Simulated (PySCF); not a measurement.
# Removing the step error of a finite difference

System: isopropylamine (C₃H₉N), singlet, geometry from GFN2-xTB. Level: B3LYP/6-31G*, polarisability run with PySCF. Sums are taken with unrounded values, so a last digit can differ.

Second differences of the energy in a field along z gave a polarisability along z of 35.728 bohr³ at step 0.005 and 35.770 bohr³ at step 0.02 (atomic units).

Task: Extrapolate to zero step.

Result: The leading error of a symmetric difference goes as h², so A(h) = A0 + c h². Then c = (35.770 - (35.728))/(0.02² - 0.005²) = 110 (atomic units) and A0 = 35.728 - c × 0.005² = 35.726 bohr³. The analytic value from the same program and level is 35.726 bohr³: the smaller step missed it by 0.003, the extrapolation by 0.000.
